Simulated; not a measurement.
Reactions of FH4NOSi (`N[SiH](O)F`).

Calculated with an electronic-structure code (gas phase, PBE0-D4/def2-TZVP geometries, no zero-point term in ΔE). CCSD(T)/CBS adds triple-zeta CCSD(T) − MP2 to the extrapolated MP2 energy (def2 sets, frozen cores). Small cases extrapolate CCSD(T) itself. No spin–orbit coupling; open shells (•) take unrestricted orbitals. Spin–orbit coupling would lower the free atoms: a little for F. Elements past krypton have def2 core potentials. For Ge, Sb outer-core shells are correlated without core-valence functions, so the limit isn't a true one: a few kJ/mol of doubt a bond, and 10 to 20 or more in all where bonds break to atoms. Scalar relativity is left out up to krypton. One conformer a species, not always the lowest.

(1) Order these by ΔE at CCSD(T)/CBS, lowest first. (Estimate.)
A. `N[SiH](O)F` + `C=N` → `C=N[SiH](N)O` + H–F
B. `N[SiH](O)F` + F• → `N[SiH]([O])F`• + H–F
C. `N[SiH](O)F` + `BO` → `BO[SiH](O)F` + NH₃
D. `N[SiH](O)F` + `[SbH3]` → `N[SiH](O)[SbH2]` + H–F
E. `N[SiH](O)F` + NH₃ → `N[SiH](N)F` + H₂O
F. `N[SiH](O)F` → H–F + `N[Si]O`
G. `N[SiH](O)F` + `[OH][GeH3]` → `O[SiH](F)[O][GeH3]` + NH₃
H. `N[SiH](O)F` → H• + `N[Si](O)F`•

Largest T1 diagnostic: 0.025, for `N[SiH]([O])F`•, so its coupled-cluster energy is less sure.

Extrapolated directly: `N[SiH](O)F` + F• → `N[SiH]([O])F`• + H–F; `N[SiH](O)F` → H–F + `N[Si]O`.

Results:

(1) G (-68.5 kJ/mol), B (-53.2 kJ/mol), C (-35.1 kJ/mol), E (+41.7 kJ/mol), A (+109.1 kJ/mol), D (+132.4 kJ/mol), F (+299.1 kJ/mol), H (+430.3 kJ/mol).

Wall times of runs on species here (2 to 11 atoms): PBE0-D4/def2-TZVP relaxation (16 runs), 0.76 s to 2.8 min each; PBE0-D4/def2-TZVP vibrational analysis (14 runs), 0.8 s to 2.6 min each. They ran on 2 to 4 threads of various AMD EPYC, Arm Neoverse and Intel Xeon processors (where recorded). Some hosts were shared, and the program was a development build.
